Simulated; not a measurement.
Two structures of CH₇AlO₃, closed shell, reached by relaxing down either side of one saddle point (PBE0-D4/def2-TZVP). Energies are electronic, without zero-point energy. Computed with an electronic-structure code (basis: def2-TZVPP and def2-QZVPP); correlated methods freeze the cores. Extrapolation: Hartree–Fock as exp(−7.88 √X), correlation as X^−2.97. First:

```
atom    x (Å)    y (Å)    z (Å)
 Al1   1.0597   0.6240   0.0503
  O2   0.6091   1.8491  -1.0217
  O3   0.7830   0.9202   1.6907
  O4   1.8874  -0.7230  -0.5638
  H5  -1.5732   0.3807  -0.3992
  C6  -1.6779  -0.6665  -0.1065
  H7   0.8046   1.7859  -1.9548
  H8   1.0109   0.3153   2.3921
  H9   2.2587  -1.4236  -0.0327
 H10  -1.8739  -0.7274   0.9626
 H11  -0.7786  -1.2382  -0.3537
 H12  -2.5100  -1.0966  -0.6635
```

Second:

```csv
atom,x (Å),y (Å),z (Å)
Al1,0.3100,-0.0584,0.3402
O2,0.1336,1.5965,-0.7743
O3,0.6554,0.4086,1.9494
O4,1.6377,-0.4001,-0.7372
H5,-0.6886,1.6860,-1.2666
C6,-1.4101,-0.9497,0.0946
H7,0.8424,1.3649,-1.4001
H8,1.4814,0.8174,2.1985
H9,2.3379,-1.0258,-0.5727
H10,-2.2316,-0.3907,0.5544
H11,-1.4054,-1.9351,0.5715
H12,-1.6627,-1.1138,-0.9580
```

Question: Which bonds change from the first to the second?

Answer: AlH₃O₃ ([OH][Al]([OH])[OH]) + CH₄ → CH₅AlO₂ ([CH3][Al]([OH])[OH]) + H₂O (still joined by a long Al–O bond); bonds formed: Al1–C6, O2–H5; bonds broken: H5–C6; bonds weakened to dative contacts: Al1–O2.

Question: Give the saddle point's structure and its height above each. (Judge from chemistry; the value comes from the calculation.)

Answer: Computed: 146.4 kJ/mol above the first and 89.0 kJ/mol above the second (CCSD(T) at an estimated basis limit (MP2 extrapolated from triple and quadruple zeta, plus CCSD(T) − MP2 in triple zeta)).
Al1  (0.558, 0.166, 0.259)
O2  (-0.003, 1.476, -0.912)
O3  (0.607, 0.545, 1.915)
O4  (1.820, -0.650, -0.552)
H5  (-0.822, 0.597, -0.797)
C6  (-1.366, -0.594, -0.125)
H7  (0.428, 1.501, -1.773)
H8  (1.409, 0.758, 2.387)
H9  (2.428, -1.249, -0.125)
H10  (-1.815, -0.508, 0.868)
H11  (-1.066, -1.631, -0.306)
H12  (-2.177, -0.411, -0.839)
(Å)

T1 diagnostic: at most 0.012.

Labels in which every atom is bracketed show which atoms are joined, not bond orders.

For scale, one of the runs: CCSD(T)/def2-TZVPP, 264 basis functions, launched by `dft run in.yaml --threads 8 --pin off --events-out ev --progress --plain --max-ram 19148MiB`. Hardware: 8 CPU threads of an Intel Xeon, shared host. Wall time 51 s; peak host memory 6.8 GiB.
